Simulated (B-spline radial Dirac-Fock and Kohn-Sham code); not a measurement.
**Relativistic shifts of the levels of Rn⁷⁵⁺**

System: radon as Rn⁷⁵⁺ in the configuration [Ne] 3s1.

Both columns are ΔSCF binding energies of the configuration average from a radial finite-basis atomic code: non-relativistic Hartree-Fock with a point nucleus, and Dirac-Fock with a finite nucleus and the Coulomb interaction alone, averaged over the two j levels with weights 2j+1.

| shell | Hartree-Fock (eV) | Dirac-Fock (eV) | shift (eV) | shift (%) |
| --- | --- | --- | --- | --- |
| 2p | 21260.0 | 22549.9 | +1289.87 | +6.07 |
| 3s | 9230.1 | 10306.2 | +1076.10 | +11.66 |

Relativity binds 2p, 3s more strongly, among those listed most of all 3s in relative terms.

Values without a named source are computed, but for edge energies of neutral atoms, which are taken from tables.
